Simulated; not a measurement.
Computed against measured: atomisation enthalpy at 298 K

10 molecules with nitrogen; the atomisation enthalpy at 298 K in kJ/mol, computed less measured. Shapes, held fixed at every level: PBE0-D4/def2-TZVP. Flexible molecules stand in one conformer, not always the lowest. Thermal terms are harmonic and unscaled (PBE0-D4/def2-TZVP); the spin-orbit lowering of the free atoms is taken from their spectra. Programs: an electronic-structure code. Measured values: Active Thermochemical Tables, CRC Handbook of Chemistry and Physics, NIST-JANAF tables.

Levels: A = PBE-D4/def2-TZVPP; B = r2SCAN0-D4/def2-TZVPP; C = wB97M-V/def2-TZVPP.

```tsv
molecule	from tabulated heats	A	B	C
NOF (nitrosyl fluoride)	867	+162	-73	+28
HNO3 (peroxynitrous acid)	1451	+203	-124	+10
CH5N (methylamine)	2300	+39	-43	+8
C2H5NS (thioacetamide)	3262	+112	-51	+18
C3H5N (isocyanoethane)	3571	+98	-79	+8
C4H4N2 (succinonitrile)	4475	+189	-131	+12
C5H7N (3-methylpyrrole)	5513	+194	-69	+11
C5H9N (valeronitrile)	6008	+149	-90	+10
C4H11N (SMILES CC(C)(C)N)	5859	+99	-67	+12
C6H9N (cyclopentanecarbonitrile)	6692	+179	-105	+3
```

Problem. Which level does best on this set, which worst, and which err to one side?

Solution. 
```csv
level,kind,mean error,mean absolute error,worst case
PBE-D4/def2-TZVPP,GGA,+142.4,142.4,HNO3
r2SCAN0-D4/def2-TZVPP,global hybrid,-83.2,83.2,C4H4N2
wB97M-V/def2-TZVPP,range-separated hybrid,+12.0,12.0,NOF
```

On this set wB97M-V/def2-TZVPP has the smallest mean absolute error and PBE-D4/def2-TZVPP the largest. PBE-D4/def2-TZVPP is too high in 10 of 10; r2SCAN0-D4/def2-TZVPP is too low in 10 of 10; wB97M-V/def2-TZVPP is too high in 10 of 10. Heats of the atoms come from ATcT where it has them. The tabulated value of NOF is in doubt (older tables, estimates, or at odds with other calculations) and kept here. Over the 9 molecules whose values aren't doubted the mean absolute errors are A 140.2; B 84.3; C 10.2. The set is small.

Cost: 40 timed runs behind this (inputs of 3 to 16 atoms) took 0.45 s to 5.1 min of wall time each (median 4.5 s), on 2 to 4 threads of various AMD EPYC, Arm Neoverse and Intel Xeon processors (where recorded), plus one NVIDIA H100 GPU for 8 of the runs. For example: PBE-D4/def2-TZVPP single point (10 runs), 0.45 to 16 s each on 2 to 4 threads, plus one NVIDIA H100 GPU for 2 of the runs; PBE0-D4/def2-TZVP vibrational analysis (10 runs), 9 s to 5.1 min each on 2 to 4 threads, plus one NVIDIA H100 GPU for 2 of the runs. This isn't a like-for-like benchmark. Some hosts and some GPUs were shared, and the program was a development build.
